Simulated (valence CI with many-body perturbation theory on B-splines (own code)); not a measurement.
The numbers below are computed, except where a source is named.
## From CI to CI+MBPT in Lv110+

Level of theory: relativistic CI+MBPT: four valence electrons over a frozen Dirac-Fock core [He], a basis of 11 s, 11 p, 9 d, 7 f, 5 g, 2 h, 1 i functions for each j, with the one-electron correlation potential Σ1 (screened to all orders), the two-electron term Σ2, the three-electron term Σ3, Breit, model QED; selected single and double excitations, second order for the rest (own B-spline code, finite nucleus).

The last digits are not significant, and no measured levels were compared; by estimate large intervals hold to a few tenths of a per cent, small ones and those within an open d or f shell to about a per cent. Among the levels kept, up to 300 cm⁻¹ of a level comes from second order outside the variational space, and about a tenth of that is noise between levels of different J, which matters for small intervals. The start configuration was taken from a lighter ion of the sequence.

Each rung adds one term. CI alone is the Dirac-Coulomb CI over the frozen core; QED comes last and gives the full result, which names the levels. Energies are above (2s^2 2p1/2^2) J=0 on the same rung, in eV.

Levels are named by their leading jj configuration (3d3/2^4 stands for four electrons in 3d with j = 3/2), which in mixed levels can hold well under half, so a name can repeat and another be missing. Letters in brackets count levels of one name in rising energy.

| Level | CI alone | Σ1 | Σ2 | Σ3 | Breit | QED | Full |
| --- | --- | --- | --- | --- | --- | --- | --- |
| (2s^2 2p1/2 2p3/2) J=1 | 13958 | +1.3 | +0.2 | -0.5 | -186.0 | -10.9 | 13762 |
| (2s^2 2p1/2 2p3/2) J=2 | 13997 | +1.3 | +0.2 | -0.5 | -218.8 | -10.8 | 13768 |
| (2s 2p1/2^2 2p3/2) J=2 | 14441 | +0.1 | -0.8 | -0.6 | -89.1 | -100.5 | 14250 |
| (2s 2p1/2^2 2p3/2) J=1 | 14598 | +0.1 | -1.0 | -0.8 | -67.5 | -100.6 | 14428 |
| (2s^2 2p3/2^2) J=2 | 28076 | +2.6 | +0.2 | -0.8 | -356.5 | -23.9 | 27697 |
| (2s^2 2p3/2^2) J=0 | 28166 | +2.6 | +0.3 | -0.8 | -318.4 | -24.0 | 27826 |
| (2s 2p1/2 2p3/2^2) J=2 [a] | 28378 | +1.4 | -0.2 | -0.8 | -255.7 | -111.9 | 28011 |
| (2s 2p1/2 2p3/2^2) J=3 | 28471 | +1.4 | -0.3 | -0.8 | -318.6 | -111.9 | 28041 |
| (2s 2p1/2 2p3/2^2) J=0 | 28549 | +1.4 | -0.1 | -0.8 | -216.8 | -112.1 | 28220 |
| (2s 2p1/2 2p3/2^2) J=2 [b] | 28639 | +1.4 | -0.5 | -0.9 | -277.0 | -112.1 | 28250 |
| (2s 2p1/2 2p3/2^2) J=1 [a] | 28619 | +1.4 | -0.6 | -0.9 | -251.4 | -112.0 | 28255 |
| (2s 2p1/2 2p3/2^2) J=1 [b] | 28622 | +1.4 | -0.4 | -0.9 | -252.7 | -112.0 | 28257 |
| (2p1/2^2 2p3/2^2) J=2 | 29121 | +0.1 | -1.5 | -1.0 | -143.1 | -199.8 | 28776 |
| (2p1/2^2 2p3/2^2) J=0 | 29213 | +0.1 | -1.5 | -1.0 | -105.1 | -199.9 | 28906 |
| (2s^2 2p1/2 3s) J=0 | 34289 | +1.5 | +0.5 | -0.7 | -213.2 | +0.2 | 34078 |
| (2s^2 2p1/2 3s) J=1 | 34300 | +1.5 | +0.5 | -0.7 | -223.7 | +0.6 | 34078 |
| (2s^2 2p1/2 3p1/2) J=1 | 34419 | +1.2 | +0.4 | -0.7 | -196.5 | -26.7 | 34197 |
| (2s^2 2p1/2 3p1/2) J=0 | 34535 | +1.1 | +0.1 | -0.7 | -172.9 | -28.4 | 34334 |
| (2s 2p1/2^2 3s) J=1 | 34724 | +0.2 | -0.5 | -0.8 | -94.7 | -89.2 | 34539 |
| (2s 2p1/2^2 3s) J=0 | 34819 | +0.3 | -0.4 | -0.8 | -86.1 | -88.0 | 34644 |
| (2s 2p1/2^2 3p1/2) J=1 | 34870 | -0.1 | -0.7 | -0.8 | -66.6 | -116.4 | 34685 |
| (2s 2p1/2^2 3p1/2) J=0 | 34864 | -0.1 | -0.7 | -0.8 | -48.9 | -116.1 | 34698 |
| (2s^2 2p1/2 3p3/2) J=2 | 38583 | +1.5 | +0.3 | -0.7 | -240.5 | -27.3 | 38316 |
| (2s^2 2p1/2 3p3/2) J=1 | 38577 | +1.5 | +0.3 | -0.7 | -230.5 | -27.3 | 38321 |
| (2s^2 2p1/2 3d3/2) J=2 | 38699 | +1.6 | +0.4 | -0.7 | -237.1 | -32.9 | 38430 |
| (2s^2 2p1/2 3d3/2) J=1 | 38729 | +1.6 | +0.4 | -0.7 | -242.6 | -33.1 | 38454 |
| (2s 2p1/2^2 3p3/2) J=2 | 39008 | +0.3 | -0.7 | -0.8 | -109.2 | -117.1 | 38780 |
| (2s 2p1/2^2 3p3/2) J=1 | 39023 | +0.3 | -0.7 | -0.8 | -105.4 | -117.0 | 38800 |
| (2s 2p1/2^2 3d3/2) J=2 | 39130 | +0.3 | -0.6 | -0.8 | -110.5 | -122.9 | 38896 |
| (2s 2p1/2^2 3d3/2) J=1 | 39119 | +0.3 | -0.5 | -0.8 | -97.9 | -123.0 | 38897 |
| (2s^2 2p1/2 3d5/2) J=3 | 39507 | +1.6 | +0.4 | -0.7 | -249.8 | -31.6 | 39227 |

The middle columns are the shifts that each term adds.

(1) How does the ionisation energy move along the ladder, and which term matters most?

Results:

(1) CI alone 58526, + Σ1 58528, + Σ2 58528, + Σ3 58527, + Breit 58277, + QED 58244 eV. The largest step is Breit, -250 eV.

Time and hardware: the run behind this took 2.5 min of wall time on one thread of Arm Neoverse V2. The host was shared, so the time is rough.
